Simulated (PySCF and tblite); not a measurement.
The numbers below are computed, except where a source is named.
**C₅H₄O₃, numbered as in [O:1]=[C:2]([OH:3])[c:4]1[cH:5][cH:6][cH:7][o:8]1: conformational analysis**

Geometries GFN2-xTB; weights from PBE0-D3(BJ)/pcSseg-1 (IEF-PCM, chloroform) energies and GFN2-xTB thermal corrections, with symmetry numbers and mirror pairs. Conformers within 3 kcal/mol (GFN2-xTB free energy) were kept, 10 at most. GIAO shieldings: PBE0/pcSseg-1 (IEF-PCM, chloroform). Shifts are against TMS (¹H), TMS (¹³C) at the same level. (PySCF 2.14, tblite 0.8.)

Torsions listed: O1–C2–O3–H3, O3–C2–C4–O8.

```json
{"conformer": "1", "shape": "0°, 0°", "symmetry": "Cs", "E(GFN2) kcal/mol": "0.00", "E(DFT) kcal/mol": "0.00", "G(298.15 K) kcal/mol": "0.00", "weight %": "59.2", "dipole D": "2.63"}
{"conformer": "2", "shape": "0°, 180°", "symmetry": "Cs", "E(GFN2) kcal/mol": "0.40", "E(DFT) kcal/mol": "0.22", "G(298.15 K) kcal/mol": "0.22", "weight %": "40.8", "dipole D": "3.50"}
```

Weights (%) against temperature:

```csv
T (K),1,2,S(mix) cal/mol/K
250,60.8,39.2,1.33
273.15,60.0,40.0,1.34
298.15,59.2,40.8,1.34
323.15,58.5,41.5,1.35
373.15,57.4,42.6,1.35
```

Averaged shifts at 298.15 K. ¹H: 7.94 (H7, 1H), 7.90 (H5, 1H), 7.07 (H6, 1H) ppm. ¹³C: 164.7 (C2), 155.0 (C7), 149.5 (C4), 131.5 (C5), 120.3 (C6) ppm.

Coordinates of conformer 1 (Å):

```xyz
12

O     2.175   -1.468   -0.258
C     1.644   -0.398   -0.425
O     2.263    0.639   -1.007
C     0.275   -0.090   -0.021
C    -0.651   -0.897    0.599
C    -1.806   -0.110    0.760
C    -1.499    1.112    0.230
O    -0.254    1.133   -0.241
H     3.165    0.385   -1.256
H    -0.500   -1.916    0.890
H    -2.733   -0.404    1.206
H    -2.076    2.012    0.137
```

The minima are those of GFN2-xTB; planar forms about aryl–S or allylic bonds may be saddles in DFT. H on N, O and S are left out: they exchange, and hydrogen bonds move them by several ppm. Shifts are unscaled: against experiment ¹³C can be off by 15 ppm or more and ¹H by 0.8 ppm.

Search and properties took 67 s on 1 thread of Arm Neoverse N1, shared host (rough), launched as `OMP_NUM_THREADS=1 python ens_run.py task.json out`.


Conformer gaps in pcSseg-1 on xTB geometries can be 2 kcal/mol off for S=O, P=O and other polar bonds.